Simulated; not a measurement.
Species: S2+. Configuration: [He] 2s2 2p5 3s2 3p2 4f1 (not the ground configuration). Calculated with a radial shooting solver on a logarithmic mesh with Libxc functionals: scalar-relativistic Kohn-Sham, PBE, spin-unpolarised, spherical densities, finite nucleus; Fermi nuclear charge, rms radius 3.2611 fm.

Unscreened Slater integrals over Kohn-Sham orbitals (eV). Empty in this configuration: 3d.

integral,value
"F0(4f,4f)",4.3345
"F2(4f,4f)",2.3650
"F4(4f,4f)",1.5657
"F6(4f,4f)",1.1540
"F0(4f,3p)",5.4694
"F2(4f,3p)",0.90748
"G2(4f,3p)",0.29517
"G4(4f,3p)",0.19188
"F0(4f,3s)",5.4775
"G3(4f,3s)",0.17202
"F0(4f,2p)",5.4946
"F2(4f,2p)",0.085595
"G2(4f,2p)",0.0018128
"G4(4f,2p)",0.0011579
"F0(4f,3d)",5.4390
"F2(4f,3d)",1.1370
"F4(4f,3d)",0.49603
"G1(4f,3d)",0.71476
"G3(4f,3d)",0.41438
"G5(4f,3d)",0.28497
"F0(3p,3p)",15.769
"F2(3p,3p)",8.0501
"F0(3p,3s)",16.326
"G1(3p,3s)",10.946
"F0(3p,2p)",21.285
"F2(3p,2p)",4.0622
"G0(3p,2p)",1.6427
"G2(3p,2p)",1.6724
"F0(3p,3d)",14.555
"F2(3p,3d)",7.1772
"G1(3p,3d)",8.9658
"G3(3p,3d)",5.4937
"F0(3s,3s)",16.954
"F0(3s,2p)",22.405
"G1(3s,2p)",1.8233
"F0(3s,3d)",15.022
"G2(3s,3d)",6.9033
"F0(2p,2p)",58.513
"F2(2p,2p)",27.253
"F0(2p,3d)",18.333
"F2(2p,3d)",3.0439
"G1(2p,3d)",2.0013
"G3(2p,3d)",1.1280
"F0(3d,3d)",13.606
"F2(3d,3d)",6.6611
"F4(3d,3d)",4.2266

Derived for the open shells (J is the average intra-shell exchange parameter used in DFT+U). 2p: J = F2/5 = 5.451 eV. 3p: J = F2/5 = 1.610 eV; in LS coupling 1D lies 6 F2/25 = 1.932 eV above 3P. 4f: F4/F2 = 0.662, F6/F2 = 0.488, J = (286 F2 + 195 F4 + 250 F6)/6435 = 0.1974 eV.

Time and hardware: the run behind this needed 0.11 s of wall time on one thread of Arm Neoverse N1. The host was shared with other jobs, which can slow a run.
